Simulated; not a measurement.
Program: an electronic-structure code.

Input:

```yaml
crystal:
  periodic: [false, false, false]
  atoms:
    - { symbol: C, position_ang: [-1.372102, 0.471925, 1.450407] }
    - { symbol: Ga, position_ang: [0.063552, -0.158995, 0.244169] }
    - { symbol: P, position_ang: [2.12334, -0.504679, 1.28838] }
    - { symbol: B, position_ang: [-0.186998, -0.692262, -1.772222] }
    - { symbol: O, position_ang: [-0.100678, 0.274856, -2.71357] }
    - { symbol: H, position_ang: [-2.232719, -0.215757, 1.422816] }
    - { symbol: H, position_ang: [-1.038369, 0.577911, 2.492657] }
    - { symbol: H, position_ang: [-1.735811, 1.452807, 1.101245] }
    - { symbol: H, position_ang: [2.123039, 0.729429, 2.007128] }
    - { symbol: H, position_ang: [2.945359, -0.032262, 0.221212] }
    - { symbol: H, position_ang: [-0.386246, -1.843806, -2.129449] }
    - { symbol: H, position_ang: [-0.202377, -0.059146, -3.612792] }
basis:
  gaussian: { orbitals: def2-SVP }
hamiltonian:
  xc: pbe0
  dispersion: d4
neb:
  order_check: false
  images: 8
  f_tol: 0.03
  max_iterations: 8
  climbing: false
  final_atoms:
    - { symbol: H, position_ang: [-0.30345147, -0.14221386, -3.66149442] }
    - { symbol: H, position_ang: [-0.21115479, -1.81182245, -2.04117093] }
    - { symbol: H, position_ang: [2.89942844, -0.55156266, 0.38317886] }
    - { symbol: H, position_ang: [2.04466602, -0.09216926, 2.25297038] }
    - { symbol: H, position_ang: [-1.95541947, 1.36029252, 1.05018609] }
    - { symbol: H, position_ang: [-1.01117712, 0.77215565, 2.44728308] }
    - { symbol: H, position_ang: [-2.06492443, -0.34138132, 1.52635993] }
    - { symbol: O, position_ang: [-0.21060443, 0.2727233, -2.79550156] }
    - { symbol: B, position_ang: [-0.14759886, -0.61897094, -1.78106742] }
    - { symbol: P, position_ang: [2.23578103, 0.55503802, 0.99405215] }
    - { symbol: Ga, position_ang: [0.09557387, 0.08719072, 0.18331473] }
    - { symbol: C, position_ang: [-1.37112879, 0.51074128, 1.44187011] }
  initial_path: idpp
```

Command:

```bash
$ dft run input.yaml --threads 2 --pin off --max-ram 3072MiB --backend cpu --events-out ev --progress --plain --runs-dir out
```

Q: What does the program answer?

A: The input was rejected before any iteration.

```
Error: 10 input errors — fix all and re-run
  1. invalid value for `neb.final_atoms`: atom 0 is H but atom 0 of crystal.atoms is C — the final endpoint must list the same atoms in the same order
  2. invalid value for `neb.final_atoms`: atom 1 is H but atom 1 of crystal.atoms is Ga — the final endpoint must list the same atoms in the same order
  3. invalid value for `neb.final_atoms`: atom 2 is H but atom 2 of crystal.atoms is P — the final endpoint must list the same atoms in the same order
  4. invalid value for `neb.final_atoms`: atom 3 is H but atom 3 of crystal.atoms is B — the final endpoint must list the same atoms in the same order
  5. invalid value for `neb.final_atoms`: atom 4 is H but atom 4 of crystal.atoms is O — the final endpoint must list the same atoms in the same order
  6. invalid value for `neb.final_atoms`: atom 7 is O but atom 7 of crystal.atoms is H — the final endpoint must list the same atoms in the same order
  7. invalid value for `neb.final_atoms`: atom 8 is B but atom 8 of crystal.atoms is H — the final endpoint must list the same atoms in the same order
  8. invalid value for `neb.final_atoms`: atom 9 is P but atom 9 of crystal.atoms is H — the final endpoint must list the same atoms in the same order
  9. invalid value for `neb.final_atoms`: atom 10 is Ga but atom 10 of crystal.atoms is H — the final endpoint must list the same atoms in the same order
 10. invalid value for `neb.final_atoms`: atom 11 is C but atom 11 of crystal.atoms is H — the final endpoint must list the same atoms in the same order
```

Run time: the PBE0-D4/def2-SVP path search behind this (12 atoms in its input) lasted 0.03 s of wall time on 2 threads of Intel Xeon Platinum 8488C (Sapphire Rapids). The host was shared, and the program was a development build.
